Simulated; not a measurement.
Reaction (ligand exchange at a B–N bond): `CN(C)B(O)F` + NH₃ → `NB(O)F` + `CNC`

Calculated with an electronic-structure code (gas phase, PBE0-D4/def2-TZVP geometries, no zero-point term in ΔE). CBS: MP2 limit from def2 TZ/QZ plus the TZ coupled-cluster correction, frozen cores. This one scheme is used for every species. DFT in def2-TZVPP. Each species was taken in one conformer, which may not be the lowest.

| species | revPBE-D4 energy (Eh) |
| --- | --- |
| `CN(C)B(O)F` | -335.29773 |
| NH₃ | -56.56949 |
| `NB(O)F` | -256.67389 |
| `CNC` | -135.19018 |

Question: Work out ΔE.

Answer: ΔE = (-256.67389) + (-135.19018) − (-335.29773) − (-56.56949) = 0.00315 Eh = +0.09 eV. CCSD(T)/CBS gives +0.10 eV.

Question: What do rigid-rotor, harmonic-oscillator terms from PBE0-D4/def2-TZVP frequencies (298.15 K, 1 bar) make of the CCSD(T)/CBS value? (An estimate is asked.)

Answer: the program gave: ΔZPE = +0.05 eV, ΔH = +0.11 eV, ΔS = 11 J/(mol·K), ΔG = +0.07 eV.

Largest T1 diagnostic among the species: 0.011.

The D4 term adds +0.07 eV with B3LYP and +0.04 eV with PBE0; it sums over pairs of atoms, weighted by their polarisabilities, and B3LYP, whose exchange is more repulsive, gets the larger term. Leaving LDA and LC-ωPBE aside and taking each functional with its dispersion term where it has one, the values, not all of them listed here, spread over 0.04 eV, from B2PLYP to revPBE-D4. LDA lies +0.09 eV from PBE without D4. In def2-TZVPP, CCSD(T) changes the Hartree–Fock value by +0.17 eV (the triples alone add +0.03 eV) and MP2 changes it by +0.17 eV.

B3LYP here is the variant with VWN-RPA as its local correlation; programs differ in this.

Wall times of runs on species here (4 to 13 atoms): revPBE-D4/def2-TZVPP single point (4 runs), 0.56 to 13 s each on 2 threads, plus one NVIDIA H100 GPU for one of the runs; PBE0-D4/def2-TZVP vibrational analysis (4 runs), 7.5 s to 2.1 min each on 2 threads, plus one NVIDIA H100 GPU for one of the runs. The processor was AMD EPYC 7R13 (where recorded). Some hosts and some GPUs were shared, and the program was a development build.
